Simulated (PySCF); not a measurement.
C₅H₆O, SMILES C1[C@@H](OC=1)C=C.

Coordinates come from a ωB97X-D3(BJ)/def2-SVP optimisation. The structure was generated by enumeration; whether it is a known compound was not checked. The values are those of a single conformer.

Two levels are set side by side: PBE/def2-TZVP (PySCF) and r2SCAN/def2-TZVP (PySCF). Same geometry, gas phase. Differences are taken from unrounded values.

```tsv
quantity	r2SCAN	PBE	PBE minus r2SCAN
orbital gap (eV)	4.84	4.41	-0.43
highest occupied level (eV)	-5.62	-5.41	0.21
lowest empty level (eV)	-0.78	-1.00	-0.23
dipole moment (D)	1.17	1.11	-0.06
mean polarisability (bohr³)	60.2	61.0	0.9
```

Rough cost on one machine, each run with all the roots and properties that it gave: r2SCAN against PBE about 4 times.
